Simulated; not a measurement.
Results of a calculation; reference values are marked as such.
Question: The mean radii <r> (bohr) of the occupied orbitals of an atom or ion are listed with their occupations. Level of theory: scalar-relativistic Kohn-Sham, PBEsol, spin-unpolarised, spherical densities, finite nucleus; Fermi nuclear charge, rms radius of each element as measured or else 0.836 A^(1/3) + 0.57 fm (a radial shooting solver on a logarithmic mesh with Libxc functionals).

orbital  occ.      <r>
1s          2  0.01366
2s          2  0.05735
2p          6  0.05341
3s          2   0.1479
3p          6   0.1521
3d         10   0.1384
4s          2   0.3204
4p          6   0.3450
4d         10   0.3581
4f         14   0.3546
5s          2   0.6673
5p          6   0.7513
5d         10   0.8834
6s          2    1.471
6p          6    1.810
5f          3    1.470
6d          1    3.025
7p          2    5.505

Name the element and its charge.

Answer: Z = 92, uranium, charge 0: U in [Rn] 5f3 6d1 7p2. The 1s radius gives Z: for a bare nucleus <r> = (2 gamma + 1)/(2Z) with gamma = sqrt(1 - (Z/c)^2), 0.01349 bohr for Z = 92, and screening makes it slightly larger (0.01366 here). The occupations add up to 92, and the charge is Z minus that.

Timing: the calculation behind this took 0.24 s on one thread (processor not recorded).
